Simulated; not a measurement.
All-electron atom: Cf2+ in [Rn] 5f7 7s1 7p2 (not the ground configuration).

Method: scalar-relativistic Kohn-Sham, PBE, spin-unpolarised, spherical densities, finite nucleus; Fermi nuclear charge, rms radius 5.84 fm (estimated from 0.836 A^(1/3) + 0.57 fm); computed with a radial shooting solver on a logarithmic mesh with Libxc functionals.

Energy parts (eV):
| part | energy |
|---|---|
| total | -895544.96 |
| kinetic | 1082551.08 |
| electron-nucleus | -2290383.91 |
| Hartree | 326657.00 |
| exchange-correlation | -14369.13 |

Orbitals (lengths in bohr, moments of r in powers of bohr):
orbital  occ.  eigenvalue (eV)      <r>      <r^2>
1s          2        -135525.7  0.01240  0.0002180
2s          2        -26008.07  0.05199   0.003227
2p          6        -21108.32  0.04935   0.002992
3s          2        -6728.537   0.1343    0.02069
3p          6        -5387.902   0.1400    0.02278
3d         10        -4333.915   0.1278    0.01909
4s          2        -1805.671   0.2889    0.09417
4p          6        -1368.710   0.3140     0.1119
4d         10        -967.4017   0.3246     0.1211
4f         14        -556.5220   0.3155     0.1158
5s          2        -442.1101   0.5887     0.3872
5p          6        -302.5957   0.6651     0.4962
5d         10        -166.0223   0.7666     0.6663
5f          7         -40.2053    1.053      1.312
6s          2         -90.2896    1.257      1.759
6p          6         -54.8553    1.528      2.610
7s          1         -22.1147    2.895      9.302
7p          2         -14.7414    3.641      14.70

The highest occupied level is 7p at -14.741 eV. Summed over all electrons, <r^2> = 81.57 bohr^2, which gives a Langevin (diamagnetic) susceptibility term of -64.6 x 10^-6 cm^3/mol. The density falls to 0.001 e/bohr^3 at r = 5.02 bohr. The electron density at the nucleus is 1.149e+07 e/bohr^3 (large components only).

The run behind this needed 0.27 s (wall time) on one thread (processor not recorded).
